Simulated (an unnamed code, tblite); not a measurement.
Spin states of WCp2(C2H2) (C₁₂H₁₂W), formally d⁴, each relaxed with PBE-D4/def2-SVP in the unnamed code. Electronic energies in the gas phase.

In the def2 sets W takes a core potential; there is no spin–orbit coupling. The xTB rows come from tblite. Correlated methods freeze 12 core orbitals; core or outer-core shells of W are correlated, in sets that lack core-valence functions. Single mean-field runs in def2-TZVP are fitted with def2-universal-jkfit.

Singlet geometry (C2v within 0.1 Å):

```tsv
atom	x (Å)	y (Å)	z (Å)
W1	-0.008	-0.065	-0.131
C2	-0.683	1.814	0.973
C3	-1.874	1.139	0.497
C4	-1.837	1.220	-0.932
C5	-0.641	1.885	-1.330
C6	0.109	2.240	-0.163
H7	-0.445	2.013	2.021
H8	-2.703	0.761	1.105
H9	-2.574	0.781	-1.613
H10	-0.315	2.036	-2.365
H11	1.029	2.834	-0.138
C12	0.855	-0.360	1.960
C13	1.963	-0.382	1.026
C14	1.797	-1.564	0.235
C15	0.601	-2.229	0.635
C16	-0.019	-1.483	1.689
H17	0.726	0.361	2.771
H18	2.827	0.291	1.014
H19	2.445	-1.872	-0.592
H20	0.187	-3.126	0.163
H21	-0.904	-1.781	2.262
C22	-0.666	-1.276	-1.779
C23	0.432	-0.666	-2.146
H24	-1.416	-1.988	-2.158
H25	1.117	-0.583	-3.004
```

Triplet geometry (Cs within 0.1 Å):

```xyz
25

W     0.223    0.394   -0.117
C    -0.375   -0.951    2.080
C    -0.045    0.444    2.245
C     1.340    0.614    1.895
C     1.804   -0.649    1.403
C     0.755   -1.624    1.574
H    -1.358   -1.396    2.274
H    -0.695    1.211    2.685
H     1.937    1.525    2.016
H     2.821   -0.859    1.052
H     0.811   -2.682    1.288
C    -2.158   -0.716   -0.477
C    -1.349   -1.343   -1.444
C    -0.733   -0.306   -2.237
C    -1.243    0.962   -1.809
C    -2.071    0.713   -0.658
H    -2.724   -1.219    0.316
H    -1.157   -2.419   -1.536
H    -0.068   -0.467   -3.093
H    -1.068    1.931   -2.290
H    -2.642    1.468   -0.103
C     1.522    1.792   -0.892
C     1.945    0.606   -1.298
H     1.799    2.855   -0.984
H     2.729    0.115   -1.889
```

Only these spin states were relaxed. A quintet, which d4 allows, wasn't run and may lie lower.

Second-order perturbation terms are unreliable where d shells bring near-degenerate states, and here MP2/def2-TZVP lies more than 0.4 eV from the median of the functionals without such a term.

```tsv
level	triplet − singlet (kJ/mol)	lowest of these	remarks
GFN1-xTB	204.3	singlet	–
GFN2-xTB	89.2	singlet	–
HF/def2-TZVP	40.0	singlet	spin-contaminated (⟨S²⟩ 2.14) (triplet), test for broken spin undecided (singlet)
PBE-D4/def2-TZVP	147.0	singlet	–
r2SCAN-D4/def2-TZVP	131.7	singlet	–
r2SCANh-D4/def2-TZVP	131.1	singlet	–
PBE0-D4/def2-TZVP	145.5	singlet	–
r2SCAN0-D4/def2-TZVP	129.9	singlet	–
ωB97X-V/def2-TZVP	155.2	singlet	–
RPA@PBE/def2-TZVP	165.5	singlet	–
MP2/def2-TZVP	249.5	singlet	spin-contaminated (⟨S²⟩ 2.14) (triplet), test for broken spin undecided (singlet)
```

| state | donor atoms | mean metal–ligand distance (Å) | range (Å) | Mulliken spin on the metal (PBE0) |
| --- | --- | --- | --- | --- |
| singlet | 12 | 2.299 | 2.15–2.37 | 0 |
| triplet | 12 | 2.422 | 2.06–2.69 | 1.82 |

⟨S²⟩ at PBE0-D4/def2-TZVP: singlet 0.00 (pure 0.00), triplet 2.02 (pure 2.00).

Change of the triplet − singlet gap on mixing in exact exchange, in kJ/mol: PBE to PBE0 (25 % exact exchange) -1.5; r2SCAN to r2SCANh (10 % exact exchange) -0.6; r2SCAN to r2SCAN0 (25 % exact exchange) -1.8.

The xTB methods have no spin-polarisation term.

Run times (inputs of 25 atoms), wall time on AMD EPYC 7R13: PBE-D4/def2-TZVP single point in the unnamed code (2 runs), 2.3 to 4.3 s each on one NVIDIA H100 GPU, with 2 threads; MP2/def2-TZVP single point in the unnamed code (2 runs), 3.1 to 4.5 s each on one NVIDIA H100 GPU, with 2 threads; r2SCAN-D4/def2-TZVP single point in the unnamed code (2 runs), 3.9 to 5.5 s each on one NVIDIA H100 GPU, with 2 threads; r2SCANh-D4/def2-TZVP single point in the unnamed code (2 runs), 3.9 to 6 s each on one NVIDIA H100 GPU, with 2 threads; PBE-D4/def2-SVP relaxation in the unnamed code (2 runs), 8.5 to 34 s each on one NVIDIA H100 GPU, with 2 threads. The hosts and some GPUs were shared, and the unnamed code was a development build.
